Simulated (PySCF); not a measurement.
## Predicted spectroscopic data

[PySCF: σ from GIAO-PBE0/pcSseg-1; GFN2-xTB structure; no solvent; non-relativistic Hamiltonian; a single conformation; fast rotation and ring inversion assumed for equivalent nuclei]

References, each an isolated molecule treated in the same way: TMS for 1H and 13C. Splittings of carbon signals by F and P are missing where no couplings were computed. Where no couplings were computed, multiplicities follow the n + 1 count of equivalent neighbours, and m marks all less simple cases (inequivalent or close neighbours, rings, F or P nearby). Shifts are as computed. Against solution values, carbons near 30 ppm lie about +3 ppm off and those near 130 ppm about +5 ppm. Of 1211 compounds with measured shifts, 218 miss one by over three times the rms of a fit or turn the order of signals round; such compounds aren't used in these exercises.

Compound 1 (C₇H₅N). 1H NMR (500 MHz, computed): δ 7.06 (m, 2H), 6.96 (m, 2H), 4.22 (m, 1H). 13C{1H} NMR (computed): δ 156.7, 152.6, 120.9, 58.6, 46.2. Structure: SMILES N#C[C@]12C=C[C@H]1C=C2.

Compound 2 (C₆H₄F₄O). 1H NMR (500 MHz, computed): δ 5.88 (m, 1H), 5.30 (m, 1H), 3.31 (m, 2H). 13C{1H} NMR (computed): δ 181.1 (C), 157.0 (C), 130.1 (C), 110.5 (CH), 103.4 (CH), 39.5 (CH2). Structure: `FC1=CC(OC(F)(F)F)=CC1`.

Run times: of two timed runs behind this (PBE0/pcSseg-1 NMR shielding; inputs of 13 to 15 atoms), the shorter needed 31 s of wall time and the longer 32 s, on one thread of Arm Neoverse N1 (where recorded). Some hosts were shared with other jobs, which can slow a run.
